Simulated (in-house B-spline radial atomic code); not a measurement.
Orbital energies and mean radii along the 72-electron series, configuration [Xe] 4f14 5d4. The effective charge is n√(-2ε), a non-relativistic measure. Computed with a B-spline radial code for spherical atoms: Dirac-Hartree-Fock, average of the configuration, finite nuclei.

For ions that NIST doesn't list, the configuration is carried over from the isoelectronic series.

| ion | Z | energy of 5p3/2 (Eh) | mean radius of 5p3/2 (bohr) | energy of 5p1/2 (Eh) | mean radius of 5p1/2 (bohr) | energy of 4d5/2 (Eh) | mean radius of 4d5/2 (bohr) | energy of 4f5/2 (Eh) | mean radius of 4f5/2 (bohr) | effective charge of 5p3/2 |
| --- | --- | --- | --- | --- | --- | --- | --- | --- | --- | --- |
| Hs36+ | 108 | -52.011 | 0.53409 | -59.268 | 0.47304 | -91.254 | 0.28084 | -73.942 | 0.25943 | 50.996 |
| Mt37+ | 109 | -54.259 | 0.52536 | -62.004 | 0.46395 | -94.78 | 0.27703 | -77.19 | 0.25546 | 52.086 |
| Ds38+ | 110 | -56.551 | 0.5169 | -64.813 | 0.4551 | -98.369 | 0.27332 | -80.501 | 0.25161 | 53.175 |
| Rg39+ | 111 | ? | ? | ? | ? | ? | ? | ? | ? | ? |
| Cn40+ | 112 | -61.27 | 0.50077 | -70.658 | 0.43808 | -105.74 | 0.26619 | -87.312 | 0.24427 | 55.349 |
| Fl42+ | 114 | ? | ? | ? | ? | ? | ? | ? | ? | ? |
| Mc43+ | 115 | ? | ? | ? | ? | ? | ? | ? | ? | ? |
| Lv44+ | 116 | -71.247 | 0.47131 | -83.316 | 0.40646 | -121.23 | 0.25295 | -101.69 | 0.23082 | 59.685 |
| Ts45+ | 117 | -73.854 | 0.46446 | -86.697 | 0.39899 | -125.26 | 0.24985 | -105.44 | 0.22769 | 60.768 |
| Og46+ | 118 | -76.507 | 0.45781 | -90.168 | 0.39169 | -129.35 | 0.24681 | -109.25 | 0.22464 | 61.849 |

(1) Fill in the row of Rg39+.

(2) Fill in the row of Fl42+.

(3) Fill in the row of Mc43+.

(4) How does the screening of 5p3/2 change?

Results:

(1) energy of 5p3/2 (Eh): -58.888; mean radius of 5p3/2 (bohr): 0.50871; energy of 5p1/2 (Eh): -67.697; mean radius of 5p1/2 (bohr): 0.44648; energy of 4d5/2 (Eh): -102.02; mean radius of 4d5/2 (bohr): 0.26971; energy of 4f5/2 (Eh): -83.875; mean radius of 4f5/2 (bohr): 0.24789; effective charge of 5p3/2: 54.262.

(2) energy of 5p3/2 (Eh): -66.168; mean radius of 5p3/2 (bohr): 0.4856; energy of 5p1/2 (Eh): -76.82; mean radius of 5p1/2 (bohr): 0.4219; energy of 4d5/2 (Eh): -113.36; mean radius of 4d5/2 (bohr): 0.25941; energy of 4f5/2 (Eh): -94.375; mean radius of 4f5/2 (bohr): 0.23735; effective charge of 5p3/2: 57.519.

(3) energy of 5p3/2 (Eh): -68.685; mean radius of 5p3/2 (bohr): 0.47835; energy of 5p1/2 (Eh): -80.025; mean radius of 5p1/2 (bohr): 0.41409; energy of 4d5/2 (Eh): -117.26; mean radius of 4d5/2 (bohr): 0.25614; energy of 4f5/2 (Eh): -98; mean radius of 4f5/2 (bohr): 0.23404; effective charge of 5p3/2: 58.602.

(4) Z less the effective charge goes from 57.00 at Z = 108 to 56.15 at Z = 118.

Timing: 10 timed runs behind this needed 0.93 to 1.3 s of wall time each (median 1.1 s), on one thread (processor not recorded).
